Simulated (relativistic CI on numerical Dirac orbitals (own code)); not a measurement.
**Calculated levels, Rn42+**

Computed by Dirac-Coulomb-Breit CI, separate exchange-only KLI orbitals for each configuration, model QED (radiative potential, 1s self-energy scaled to tabulated hydrogen-like ionisation energies), unscaled Slater integrals (own radial code, finite nucleus).

CI space (outside the closed core [Ar] 3d10): 4s2.4p6.4d8, 4s2.4p6.4d7.4f, 4s2.4p5.4d9, 4s.4p6.4d9, 4s2.4p5.4d8.4f, 4s.4p6.4d8.4f, 4s2.4p6.4d7.5s, 4s2.4p6.4d6.4f.5s, 4s2.4p6.4d7.5p, 4s2.4p5.4d8.5s, 4s2.4p6.4d7.5f, 4p6.4d9.4f, 4s2.4p6.4d6.5s.5p, 4s.4p6.4d7.4f.5s, 4s2.4p5.4d8.5d, 4s2.4p6.4d7.6p, 4s.4p6.4d8.5p, 4s2.4p6.4d7.6f, 4p6.4d9.5p, 4s2.4p5.4d8.5g, 4s2.4p5.4d8.6s, 4s2.4p6.4d7.7p, 4p6.4d8.4f.5s, 4p6.4d10, 4p5.4d10.4f, 4p6.4d9.5s, 4p5.4d10.5s, 4p5.4d9.4f.5s. Double excitations out of closed p, d and f shells are left out; levels of such configurations are missing from the list, as are those of other unlisted configurations, and high levels can miss mixing partners. These lack a partner that the ground configuration has and come out too high: 4s2.4p5.4d8.5d, 4s2.4p5.4d8.5g, 4s2.4p5.4d8.6s.

The lowest level is 4s2.4p6.4d8 3F_4, with 86 % of that term; Hund's rules for 4s2.4p6.4d8 give 3F with J = 4, in agreement.

```csv
No.,Configuration,Term,J,E (eV),%,jj configuration (%)
1,4s2.4p6.4d8,3F,4,0.000,86,4d5/2^4 (99)
2,4s2.4p6.4d8,1D,2,4.609,49,4d5/2^4 (99)
3,4s2.4p6.4d8,3P,0,15.377,51,4d5/2^4 (98)
4,4s2.4p6.4d8,3F,3,37.271,100,4d3/2^3 4d5/2^5 (100)
5,4s2.4p6.4d8,3P,2,42.119,51,4d3/2^3 4d5/2^5 (99)
6,4s2.4p6.4d8,3P,1,44.396,100,4d3/2^3 4d5/2^5 (100)
7,4s2.4p6.4d8,1G,4,44.764,86,4d3/2^3 4d5/2^5 (99)
8,4s2.4p6.4d8,3F,2,78.323,60,4d3/2^2 4d5/2^6 (99)
9,4s2.4p6.4d8,1S,0,91.381,51,4d3/2^2 4d5/2^6 (98)
10,4d7(2G).4f,3G°,4,249.549,26,4d5/2^3 4f5/2 (93)
11,4d7(2G).4f,3D°,3,250.028,23,4d5/2^3 4f5/2 (70)
12,4d7(4F).4f,5G°,5,250.924,33,4d5/2^3 4f5/2 (88)
13,4s2.4p5.4d9,1D°,2,251.246,21,4d5/2^3 4f5/2 (53)
14,4d7(2G).4f,3P°,2,253.408,19,4d5/2^3 4f5/2 (91)
15,4d7(4F).4f,5H°,6,254.039,24,4d5/2^3 4f5/2 (86)
16,4s2.4p5.4d9,3F°,4,254.099,79,4p3/2^3 4d5/2^5 (79)
17,4d7(4F).4f,3I°,7,255.262,31,4d5/2^3 4f5/2 (96)
18,4d7(2P).4f,3D°,1,255.419,55,4d5/2^3 4f5/2 (91)
19,4d7(2D).4f,3F°,2,256.297,26,4d5/2^3 4f5/2 (46)
20,4d7(2P).4f,3G°,4,257.290,30,4d5/2^3 4f5/2 (91)
21,4d7(2P).4f,3F°,3,258.497,23,4d5/2^3 4f5/2 (60)
22,4d7(2P).4f,3F°,3,259.016,30,4d5/2^3 4f5/2 (50)
23,4d7(2D).4f,3P°,0,261.625,56,4d5/2^3 4f5/2 (97)
24,4d7(4F).4f,3H°,6,262.028,43,4d5/2^3 4f7/2 (86)
25,4d7(4F).4f,5I°,8,263.084,56,4d5/2^3 4f7/2 (99)
26,4d7(2D).4f,3F°,3,264.485,33,4d5/2^3 4f5/2 (89)
27,4s2.4p6.4d7.4f,3G°,5,264.552,26,4d5/2^3 4f5/2 (65)
28,4d7(4F).4f,5H°,7,265.226,43,4d5/2^3 4f7/2 (94)
29,4d7(4F).4f,3D°,2,265.259,35,4d5/2^3 4f7/2 (92)
30,4d7(2D).4f,3P°,1,265.460,31,4d5/2^3 4f5/2 (82)
```

Energies count from the lowest computed level; ° marks odd parity. Percentages are summed over parent terms; the parents shown are those of the largest component, closed shells are left out there. Filled j subshells are mostly left out of the jj labels.

The mean weight of the leading LS term, summed over parents, in these 30 levels is 46 %, and that of the leading jj configuration (from the same eigenvectors) 86 %, so jj coupling describes them better and the LS labels are nominal.

At this charge energies of transitions that change n are usually good to better than 1 %, and those within a shell (Δn = 0) to a few per cent.

LS names give the leading component of a level, which can be under half, so a name can repeat, a term be missing and a line seem to break the LS rules.

The run behind this needed 6.5 s of wall time on one thread of Intel Xeon 6975P-C (Granite Rapids). The host was shared, so the time is rough.
